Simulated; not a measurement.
Reactions of AlFH4O2Si, SMILES `[OH][Al]([F])[O][SiH3]`.

Program: an electronic-structure code. Geometries: PBE0-D4/def2-TZVP. ΔE: electronic, gas phase. CCSD(T)/CBS is the MP2 limit (def2-TZVPP, def2-QZVPP) plus CCSD(T) − MP2 in def2-TZVPP, frozen cores. This one scheme is used for every species. def2 core potentials past Kr. For Br, Cd, Ge outer-core shells are correlated without core-valence functions, which leaves a few kJ/mol of doubt a bond. Scalar relativity is left out up to krypton. Each species was taken in one conformer, which may not be the lowest.

Q: Order these by ΔE at CCSD(T)/CBS, lowest first. (Estimate.)
A. `[OH][Al]([F])[O][SiH3]` + CH₄ → `[CH3][Al]([OH])[F]` + `O[SiH3]`
B. `[OH][Al]([F])[O][SiH3]` + `[CH3][Ge][OH]` → `[CH3][Ge][O][SiH3]` + `[OH][Al]([OH])[F]`
C. `[OH][Al]([F])[O][SiH3]` + `NC(N)O` → `NC(O)N[SiH3]` + `[OH][Al]([OH])[F]`
D. `[OH][Al]([F])[O][SiH3]` + `[OH][Al]([Cl])[Cl]` → `[SiH3][O][Al]([Cl])[Cl]` + `[OH][Al]([OH])[F]`
E. `[OH][Al]([F])[O][SiH3]` + `[Cl][Cd][Br]` → `[OH][Al]([F])[Cl]` + `[SiH3][O][Cd][Br]`
F. `[OH][Al]([F])[O][SiH3]` + H₂S → `[OH][Al]([F])[SH]` + `O[SiH3]`

A: D (0.00 eV), B (+0.09 eV), F (+0.48 eV), C (+0.64 eV), E (+0.96 eV), A (+1.59 eV).

Largest T1 diagnostic: 0.014, for `[CH3][Ge][OH]`.

Wall-clock times of runs on species here: PBE0-D4/def2-TZVP vibrational analysis (16 runs), 1.7 s to 7.9 min each. They ran on 2 to 4 threads of various AMD EPYC and Arm Neoverse processors (where recorded), plus one NVIDIA H100 GPU for one of the runs. Some shared hosts and GPUs; development build.
